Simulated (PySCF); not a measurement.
Cost against size for one kind of job: GIAO PBE0/pcSseg-1 NMR shielding, non-relativistic, gas phase in PySCF 2.14.0, density-fitted response routines; work: shieldings, ring-centre shieldings, charges and field gradients. Hardware: an Arm Neoverse N1 with one thread, shared host. The host was shared with other jobs, so the times are rough. Peak memory is the resident size of the whole Python process, interpreter and libraries included.

```csv
species (SMILES),atoms,electrons,basis functions,SCF cycles,wall time,peak memory
N#C[SiH]1[SiH2]C[SiH2]1,13,68,158,14,?,?
Cc1cc(Br)ncp1,13,92,192,12,?,?
COC1=C([SiH3])[Si@@H](F)[SiH2]1,17,86,202,14,63 s,0.92 GiB
C=C[C@@]1(OC)C[C@@H]1C(=O)Cl,19,84,222,15,82 s,1.1 GiB
CO[C@]1(C(=O)Cl)CC1(C)C,21,86,232,14,?,?
CC(=O)NC=C1CC(C)C1,23,76,235,14,84 s,1.1 GiB
```

Q: Estimate the withheld figures.

A: `N#C[SiH]1[SiH2]C[SiH2]1`: 33 s, 0.73 GiB; `Cc1cc(Br)ncp1`: 53 s, 0.79 GiB; `CO[C@]1(C(=O)Cl)CC1(C)C`: 87 s, 1.1 GiB.
